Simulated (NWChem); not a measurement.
```tsv
	SMILES	formula	geometry optimised at
A	[NH]=[Cr](=[O])([OH])[Cl]	CrNH2O2Cl	PBE-D3(BJ)/def2-SVP
B	C[S][Mg][NH2]	CH5MgNS	B3LYP/6-31G* (spherical d)
C	C(#C)[SiH](C#C)F	C4H3FSi	B3LYP/6-31G* (spherical d)
D	CO[Si](C)(OC)OC	C4H12O3Si	B3LYP/6-31G* (spherical d)
```

**Question.** Rank by dipole moment, lowest first, as NWChem gives it at TPSS/aug-pcseg-1. Flexible species stand in one conformer each, which need not be the lowest.

**Answer.** D (1.03 D), B (1.68 D), C (1.96 D), A (2.98 D)
